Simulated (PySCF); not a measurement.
Spinor energies of U⁶¹⁺ (uranium, charge +61)

Start: [Ar] 3d10 4s2 4p1; 4p3/2 filled at m_j = +3/2. Calculated with PySCF 2.14 in an uncontracted even-tempered set (16 s from 11 bohr⁻², ratio 2.8; 14 p from 14 bohr⁻², ratio 2.8; 8 d from 25 bohr⁻², ratio 2.8; 4 f from 57 bohr⁻², ratio 3): generalised Hartree-Fock with the X2C-1e Hamiltonian and a Gaussian nucleus; one run each with spin-orbit coupling (SO) screened by Boettger's factors, then bare. This is a chosen level, not necessarily the ground level.

| spinor shell | electrons | ε, screened SO (eV) | ε, bare SO (eV) | weight of nominal j (bare SO) | rms radius, bare SO (bohr) |
| --- | --- | --- | --- | --- | --- |
| 1s1/2 | 2 | -120026.3 | -120022.3 | 1.000 | 0.0153 |
| 2s1/2 | 2 | -25603.5 | -25602.2 | 1.000 | 0.0617 |
| 2p1/2 | 2 | -24812.8 | -24897.0 | 1.000 | 0.0515 |
| 2p3/2 | 4 | -20968.5 | -20947.4 | 1.000 | 0.0613 |
| 3s1/2 | 2 | -9101.9 | -9101.6 | 1.000 | 0.156 |
| 3p1/2 | 2 | -8754.6 | -8774.5 | 1.000 | 0.147 |
| 3p3/2 | 4 | -7819.7 | -7814.5 | 1.000 | 0.165 |
| 3d3/2 | 4 | -7299.3 | -7314.2 | 1.000 | 0.142 |
| 3d5/2 | 6 | -7107.6 | -7098.6 | 1.000 | 0.147 |
| 4s1/2 | 2 | -4412.6 | -4412.6 | 1.000 | 0.322 |
| 4p3/2 | 1 | -3974.8 | -3973.0 | 1.000 | 0.328 |

| quantity | screened SO | bare SO |
| --- | --- | --- |
| E (hartree) | -24869.16769 | -24873.47289 |
| M_J | 3/2 | 3/2 |
| ⟨J²⟩ | 3.750 | 3.750 |
| ⟨L²⟩ | 2.160 | 2.170 |
| ⟨S²⟩ | 0.910 | 0.920 |

Each row is a mean over spinors that exchange with the open shell spreads.

Breit and QED terms are absent; they matter most for the inner s and p1/2 levels.

Densities and radii are taken from the X2C orbitals without a picture-change correction, which distorts them close to the nucleus.
